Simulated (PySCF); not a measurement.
Q: Write Cartesian coordinates for `C#CCCCC#N` as optimised with PBE0-D3(BJ)/def2-SVP.

A: 
```xyz
14
C6H7N angstrom
C     -2.6189    0.6574    0.5305
C     -1.6774   -0.0965    0.6412
C     -0.5226   -0.9795    0.7486
C      0.5042   -0.7637   -0.3664
C      1.1002    0.6455   -0.3767
C      1.8482    0.9480    0.8380
N      2.4285    1.1595    1.8167
H     -3.4611    1.3191    0.4477
H     -0.8634   -2.0277    0.7325
H     -0.0422   -0.8274    1.7312
H      1.3103   -1.5056   -0.2576
H      0.0296   -0.9407   -1.3437
H      1.7742    0.7730   -1.2383
H      0.2970    1.3939   -0.4813
```

Orientation and origin are arbitrary. Atoms count from 1 in this order. Of the pairs four or more bonds apart, C2···H14 is among the closest relative to their van der Waals radii: 2.72 Å, 94 % of the sum of Bondi's values. The 5 C–C bonds span 1.211 Å (C1≡C2, drawn triple) to 1.531 Å (C3–C4, drawn single), a spread of 0.320 Å.

Bonds between heavy atoms (Å): C1≡C2 1.211, C2–C3 1.458, C3–C4 1.531, C4–C5 1.530, C5–C6 1.458, C6≡N7 1.157.

The calculation used PBE0-D3(BJ)/def2-SVP geometry optimisation, gas phase (PySCF 2.14.0).

Point group: C1 (no symmetry element, even within 0.4 Å). No frequency check. One conformer, not necessarily the lowest (C2–C3–C4–C5 61°, C3–C4–C5–C6 63°).

Timing: the PBE0-D3(BJ)/def2-SVP geometry optimisation behind this (14 atoms in its input) took 53 s (wall time) on one thread (processor not recorded).
